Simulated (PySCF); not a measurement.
Constitutional and geometric isomers with formula CH6B2O. Isolated molecules, 0 K electronic values unless said otherwise. One relaxed conformer stands for each flexible species; it need not be the lowest. Strings in code marks are SMILES. All members: neutral, multiplicity 1. Level: M06-2X/def2-TZVP // B3LYP-D3(BJ)/def2-TZVP (PySCF). Delta-SCF ions had no search for a lower state.  The removal energy is E(N − 1 electrons) − E(N electrons) at the parent's geometry; ε(HOMO) is measured against the vacuum level.

```
species                                              −ε(HOMO) (eV)  vertical ionisation energy (Delta-SCF) (eV)
---------------------------------------------------  -------------  -------------------------------------------
`CBBO` (C–B–B–O torsion -95°, B–B–O–H torsion 0°)             8.77                                        10.02
`BBOC` (H–B–B–O torsion 93°, B–B–O–C torsion 0°)              9.01                                        10.25
`BB(C)O` (H–B–B–O torsion -93°, C–B–O–H torsion 1°)           9.04                                        10.25
`BBCO`                                                        9.23                                     withheld
`BC(B)O`                                                      9.62                                        10.70
`BCOB`                                                        9.96                                        11.15
`BCBO`                                                        9.97                                        11.20
```

### Question
Fit vertical ionisation energy (Delta-SCF) = a + b·x to the 6 complete rows by least squares, with x = −ε(HOMO) in eV. Give a, b and the rms residual, and predict the withheld value.

### Answer
Means of the 6 rows: x̄ = 9.395, ȳ = 10.595 eV. Σ(x − x̄)² = 1.3654 and Σ(x − x̄)(y − ȳ) = 1.2998, so b = 0.952 and a = ȳ − b·x̄ = 1.651 eV. The rms residual is 0.052 eV. At x = 9.23 the line gives 10.44 eV. The run for `BBCO` gave 10.35 eV, so the line is off by 0.09 eV, within twice the rms residual.

Codes: PySCF.
